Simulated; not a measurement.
Program: an electronic-structure code. Geometries: PBE0-D4/def2-TZVP. ΔE: electronic, gas phase. CBS: MP2 limit from def2 TZ/QZ plus the TZ coupled-cluster correction, frozen cores. This one scheme is used for every species. One conformer a species, not always the lowest.

Consider the formal exchange of groups at a C–O bond: `C[O][Al]([OH])[F]` + `CC(C)CO` → `CC(C)C(C)O` + `[OH][Al]([OH])[F]`.

| species | SCS-MP2/def2-TZVPP energy (Eh) |
| --- | --- |
| `C[O][Al]([OH])[F]` | -532.56806 |
| `CC(C)CO` | -233.19877 |
| `CC(C)C(C)O` | -272.42652 |
| `[OH][Al]([OH])[F]` | -493.36766 |

Task: Work out ΔE.

Result: ΔE = (-272.42652) + (-493.36766) − (-532.56806) − (-233.19877) = -0.02735 Eh = -71.8 kJ/mol. CCSD(T)/CBS gives -75.7 kJ/mol.

Largest T1 diagnostic among the species: 0.012.

The D4 term adds −5.5 kJ/mol with B3LYP and −3.1 kJ/mol with PBE0; it sums over pairs of atoms, weighted by their polarisabilities, and B3LYP, whose exchange is more repulsive, gets the larger term. In def2-TZVPP, CCSD(T) changes the Hartree–Fock value by −21.0 kJ/mol (the triples alone add −2.5 kJ/mol) and MP2 changes it by −28.2 kJ/mol.

B3LYP here is the variant with VWN-RPA as its local correlation; programs differ in this.

Wall-clock times of runs on species here: PBE0-D4/def2-TZVP vibrational analysis (2 runs), 79 s to 4 min each. They ran on 2 threads (processor not recorded). Development build of the program.
